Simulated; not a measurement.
Reaction (cleavage of the Si–Ga bond): `C[SiH2][GaH2]` + `PS` → `C[SiH2]SP` + `[GaH3]`

Gas-phase electronic energies from the program, PBE0-D4/def2-TZVP geometries. CBS: MP2 limit from def2 TZ/QZ plus the TZ coupled-cluster correction, frozen cores. This one scheme is used for every species. Functionals use def2-TZVPP. For Ga outer-core shells are correlated without core-valence functions, which leaves a few kJ/mol of doubt a bond. Scalar relativity is left out up to krypton. Each species was taken in one conformer, which may not be the lowest.

`C[SiH2][GaH2]`:

Cartesian coordinates in Å:
```
C -1.212 1.050 -0.241
Si -0.359 -0.443 0.519
Ga 1.892 -0.816 -0.268
H -2.224 1.164 0.153
H -1.279 0.946 -1.327
H -0.656 1.965 -0.026
H -1.164 -1.672 0.247
H -0.321 -0.294 2.006
H 2.575 0.126 -1.332
H 2.746 -2.027 0.269
```

`PS`:

Cartesian coordinates in Å:
```
P -0.562 -0.201 -0.536
S 0.854 0.620 0.806
H -1.134 -1.145 0.356
H 0.289 -1.167 -1.132
H 0.553 1.893 0.506
```

`C[SiH2]SP`:

Cartesian coordinates in Å:
```
C 0.177 -0.880 1.837
Si -0.199 0.106 0.300
S 1.004 -0.635 -1.308
P 0.371 0.656 -2.863
H 1.229 -0.787 2.112
H -0.049 -1.938 1.686
H -0.428 -0.517 2.672
H -1.631 -0.014 -0.085
H 0.106 1.549 0.494
H -1.036 0.564 -2.673
H 0.455 1.897 -2.173
```

`[GaH3]`:

Z-matrix (Å, degrees):
```
Ga
H 1 1.568
H 1 1.568 2 120.0
H 1 1.568 2 120.0 3 -179.9
```

Task: Is it downhill or uphill in electronic energy at CCSD(T)/CBS, and by how much? (Estimate.)

Result: Computed: Downhill: ΔE = -11.9 kcal/mol.

Task: What do these levels give: LDA (SPW92), PBE-D4, BLYP-D4, B97M-V, BLYP, r2SCAN, r2SCANh, MP2/def2-SVP, MP2/def2-TZVPP, CCSD(T)/def2-TZVPP, HF/def2-QZVPP, CCSD/CBS(def2)? (Estimate.)

Result: the program gave: LDA (SPW92) -10.5, PBE-D4 -10.0, BLYP-D4 -10.9, B97M-V -13.3, BLYP -8.6, r2SCAN -11.6, r2SCANh -11.7, MP2/def2-SVP -12.7, MP2/def2-TZVPP -14.0, CCSD(T)/def2-TZVPP -11.5, HF/def2-QZVPP -12.8, CCSD/CBS(def2) -11.5 kcal/mol.

Task: What do rigid-rotor, harmonic-oscillator terms from PBE0-D4/def2-TZVP frequencies (298.15 K, 1 bar) make of the CCSD(T)/CBS value? (Best estimate.)

Result: the program gave: ΔZPE = -0.5 kcal/mol, ΔH = -12.5 kcal/mol, ΔS = -36 J/(mol·K), ΔG = -10.0 kcal/mol.

Largest T1 diagnostic among the species: 0.013.

Leaving LDA and LC-ωPBE aside and taking each functional with its dispersion term where it has one, the values spread over 3.3 kcal/mol, from B97M-V to PBE-D4. LDA lies −1.6 kcal/mol from PBE without D4. From BLYP to BHLYP (50 % exact exchange), in def2-TZVPP and without D4, ΔE moves by −2.7 kcal/mol. The D4 term adds −1.8 kcal/mol with B3LYP and −0.9 kcal/mol with PBE0; it sums over pairs of atoms, weighted by their polarisabilities, and B3LYP, whose exchange is more repulsive, gets the larger term.

B3LYP here is the variant with VWN-RPA as its local correlation; programs differ in this.

Wall times of runs on species here (4 to 11 atoms): BLYP-D4/def2-TZVPP single point (4 runs), 0.7 to 3.2 s each on 2 to 4 threads; CCSD(T)/def2-SVP single point (4 runs), 0.35 to 6 s each on 2 to 4 threads; LC-wPBE/def2-TZVPP single point (3 runs), 1.1 to 4 s each on 2 to 4 threads; PBE0-D4/def2-TZVP relaxation (4 runs), 2.3 s to 2.5 min each on 2 to 4 threads; CCSD(T)/def2-QZVPP single point (2 runs), 29 to 47 s each on 2 threads; PBE0-D4/def2-TZVP vibrational analysis (4 runs), 14 s to 3 min each on 2 to 4 threads. They ran on Arm Neoverse V1 or Arm Neoverse V2 (where recorded). Some hosts were shared, and the program was a development build.
